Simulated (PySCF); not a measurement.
PySCF was given this input:
```python
from pyscf import gto, scf, mcscf
import numpy

mol = gto.M(
    atom='''
C     1.213476   -0.334892   -0.000539
C    -0.015114    0.579597   -0.000651
N    -1.290446   -0.114699    0.001112
H     2.125830    0.255879   -0.001908
H     1.214788   -0.970561    0.883829
H     1.213446   -0.972580   -0.883454
H     0.006256    1.221171   -0.885941
H     0.025771    1.738067    1.590169
H    -1.361863   -0.710282    0.820130
H    -1.363106   -0.712151   -0.816435
''',
    basis='6-31g*',
    charge=0,
    spin=0,
    verbose=4,
)

mf = scf.RHF(mol)
mf.kernel()
mc = mcscf.CASSCF(mf, 3, 2)
mc.fix_spin_(ss=0.0)
mc = mc.state_average_([0.5, 0.5])
mc.kernel()
```

Question: What does this run give for the SCF-reference HOMO energy, SCF-reference dipole moment, nuclear repulsion energy, SCF-reference Mulliken (on the basis functions themselves) charges in atom order, total energy of the lowest state, SCF-reference HOMO-LUMO gap?

Answer: 
```
Property                                                                                                                                                                 Value
--------------------------------------------------------------------------------  --------------------------------------------------------------------------------------------
SCF-reference HOMO energy                                                                                                                                             -9.40 eV
SCF-reference dipole moment                                                                                                                                             2.92 D
nuclear repulsion energy                                                                                                                                            80.7114 Eh
SCF-reference Mulliken (on the basis functions themselves) charges in atom order  C1 -0.50, C2 0.05, N3 -0.83, H4 0.18, H5 0.18, H6 0.16, H7 0.19, H8 -0.12, H9 0.35, H10 0.35
total energy of the lowest state                                                                                                                                  -134.1495 Eh
SCF-reference HOMO-LUMO gap                                                                                                                                           12.25 eV
```
